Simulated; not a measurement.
`CC(C)BCl` + `C[SeH]` → `C[Se]BCl` + `CCC` at 298.15 K and 1 bar (ligand exchange at a B–C bond).

Calculated with an electronic-structure code (gas phase, PBE0-D4/def2-TZVP geometries, no zero-point term in ΔE). CCSD(T)/CBS is the MP2 limit (def2-TZVPP, def2-QZVPP) plus CCSD(T) − MP2 in def2-TZVPP, frozen cores. For Se outer-core shells are correlated without core-valence functions, which leaves a few kJ/mol of doubt a bond. Scalar relativity is left out up to krypton. Each species was taken in one conformer, which may not be the lowest.

```
   species  CCSD(T)/CBS energy (Eh)  H − E (kJ/mol)  S (J/(mol·K))
`CC(C)BCl`               -603.58867           301.9          346.2
  `C[SeH]`              -2441.15625           129.5          267.5
`C[Se]BCl`              -2925.79549           154.5          337.2
     `CCC`               -118.98051           285.9          268.4
```

H − E and S are ideal-gas, rigid-rotor, harmonic terms from PBE0-D4/def2-TZVP, for one conformer and one mirror image of each species. 1 Eh = 2625.50 kJ/mol, R = 8.31446 J/(mol·K).

By hand: ΔE, ΔH, ΔS and ΔG.

ΔE = (-2925.79549) + (-118.98051) − (-603.58867) − (-2441.15625) = -0.03108 Eh = -81.6 kJ/mol. Δ(H − E) = 154.5 + 285.9 − 301.9 − 129.5 = 9.0, so ΔH = -72.6 kJ/mol. ΔS = 337.2 + 268.4 − 346.2 − 267.5 = -8.1 J/(mol·K). ΔG = -72.6 − 298.15 × (-8.1)/1000 = -70.2 kJ/mol.

By hand: the equilibrium constant, and the temperature at which ΔG would vanish if ΔH and ΔS stayed fixed.

log₁₀ K = −ΔG/(RT ln 10) = 12.3. ΔG = 0 at ΔH/ΔS = 8963 K, far beyond where these terms or the molecules hold.

The number of gas molecules stays the same, so ΔS is small and ΔH decides. A doubt of 5 kJ/mol in ΔE shifts log₁₀ K by 0.9 here. Other conformers and mirror images would add mixing entropy, several J/(mol·K) or more a flexible species. Modes under 60 cm⁻¹, often nearly free rotors, make the harmonic entropy too high. These are equilibria of isolated gas molecules and say nothing of rates. Largest T1 diagnostic: 0.012 (customary marks: 0.02 for closed shells, 0.045 for open ones).

Wall times of runs on species here (6 to 13 atoms): PBE0-D4/def2-TZVPP single point (4 runs), 1.5 to 3.2 s each; MP2/def2-QZVPP single point (4 runs), 9.5 to 30 s each; PBE0-D4/def2-TZVP relaxation (4 runs), 9.5 to 76 s each; CCSD(T)/def2-TZVPP single point (4 runs), 17 s to 3.3 min each; PBE0-D4/def2-TZVP vibrational analysis (4 runs), 43 s to 3.2 min each. They ran on 2 to 4 threads of Arm Neoverse V1 (where recorded). Some hosts were shared, so the times are rough. The program was a development build.
